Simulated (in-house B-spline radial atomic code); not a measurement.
Inner levels of curium as electrons are removed. A shift is the extra binding of the orbital against the neutral atom ([Rn] 5f7 6d1 7s2). The density at the nucleus is averaged over the nuclear charge. Computed with an all-electron radial atomic-structure program (B-spline basis): Dirac-Hartree-Fock, average of the configuration, finite nuclei.

```
  ion           configuration  shift of 1s1/2 (eV)  shift of 4d3/2 (eV)  shift of 3p3/2 (eV)  radius of 1s1/2 (bohr)  radius of 4d3/2 (bohr)  radius of 3p3/2 (bohr)  Σ<r²> (bohr²)  change of density at nucleus (bohr⁻³)
Cm18+          [Xe] 4f14 5d10                359.6               353.02               358.39                0.012807                 0.32665                 0.14845         14.564                               -3375.24
Cm19+           [Xe] 4f14 5d9               396.97               387.59               394.58                0.012807                 0.32682                 0.14844          13.76                               -3016.74
Cm20+           [Xe] 4f14 5d8                    ?                    ?                    ?                       ?                       ?                       ?              ?                                      ?
Cm21+           [Xe] 4f14 5d7               474.14               458.55               469.11                0.012807                 0.32636                 0.14841         12.238                               -2253.81
Cm22+           [Xe] 4f14 5d6                    ?                    ?                    ?                       ?                       ?                       ?              ?                                      ?
Cm23+           [Xe] 4f14 5d5               554.54               531.88               546.45                0.012807                 0.32584                 0.14837         10.819                               -1429.82
Cm24+           [Xe] 4f14 5d4               595.93               569.41               586.16                0.012807                 0.32556                 0.14835         10.145                                -995.33
Cm25+           [Xe] 4f14 5d3               638.11               607.51               626.56                0.012807                 0.32527                 0.14833         9.4932                                -545.72
Cm26+           [Xe] 4f14 5d2               681.07               646.17               667.63                0.012807                 0.32495                  0.1483         8.8615                                 -81.24
Cm27+           [Xe] 4f14 5d1               724.82               685.39               709.38                0.012807                 0.32463                 0.14828         8.2495                                 398.27
Cm28+               [Xe] 4f14               769.35               725.16                751.8                0.012807                 0.32428                 0.14825          7.656                                 892.55
Cm29+  [Kr] 4d10 4f14 5s2 5p5               819.88                768.1               797.31                0.012807                 0.32379                 0.14824         7.1575                                1063.28
Cm30+  [Kr] 4d10 4f14 5s2 5p4               871.15               811.51               843.39                0.012807                 0.32329                 0.14822         6.6709                                1233.81
Cm31+  [Kr] 4d10 4f14 5s2 5p3               923.16               855.37               890.02                0.012807                 0.32278                  0.1482         6.1956                                 1403.4
Cm32+  [Kr] 4d10 4f14 5s2 5p2               975.91               899.68                937.2                0.012807                 0.32225                 0.14818         5.7313                                1572.47
Cm33+  [Kr] 4d10 4f14 5s2 5p1              1029.39               944.44               984.92                0.012807                 0.32172                 0.14816         5.2776                                1740.38
Cm34+      [Kr] 4d10 4f14 5s2              1083.61               989.64              1033.19                0.012807                 0.32118                 0.14814         4.8341                                1907.18
Cm35+      [Kr] 4d10 4f14 5s1                    ?                    ?                    ?                       ?                       ?                       ?              ?                                      ?
Cm36+          [Kr] 4d10 4f14              1198.92              1086.15              1136.65                0.012806                 0.31993                 0.14808         4.0825                               -20598.8
Cm37+          [Kr] 4d10 4f13               1277.2              1152.62              1216.24                0.012806                 0.31808                 0.14801         3.9169                               -19921.9
```

Question: Fill in the row of Cm20+.

Answer: shift of 1s1/2 (eV): 435.15; shift of 4d3/2 (eV): 422.77; shift of 3p3/2 (eV): 431.49; radius of 1s1/2 (bohr): 0.012807; radius of 4d3/2 (bohr): 0.3266; radius of 3p3/2 (bohr): 0.14842; Σ<r²> (bohr²): 12.985; change of density at nucleus (bohr⁻³): -2642.97.

Question: Fill in the row of Cm22+.

Answer: shift of 1s1/2 (eV): 513.94; shift of 4d3/2 (eV): 494.92; shift of 3p3/2 (eV): 507.43; radius of 1s1/2 (bohr): 0.012807; radius of 4d3/2 (bohr): 0.32611; radius of 3p3/2 (bohr): 0.14839; Σ<r²> (bohr²): 11.516; change of density at nucleus (bohr⁻³): -1849.36.

Question: Fill in the row of Cm35+.

Answer: shift of 1s1/2 (eV): 1140.91; shift of 4d3/2 (eV): 1037.69; shift of 3p3/2 (eV): 1084.66; radius of 1s1/2 (bohr): 0.012806; radius of 4d3/2 (bohr): 0.32056; radius of 3p3/2 (bohr): 0.14811; Σ<r²> (bohr²): 4.4544; change of density at nucleus (bohr⁻³): -9182.77.

Run times: 21 timed runs behind this took 0.79 to 2.7 s of wall time each (median 1.1 s), on one thread (processor not recorded).
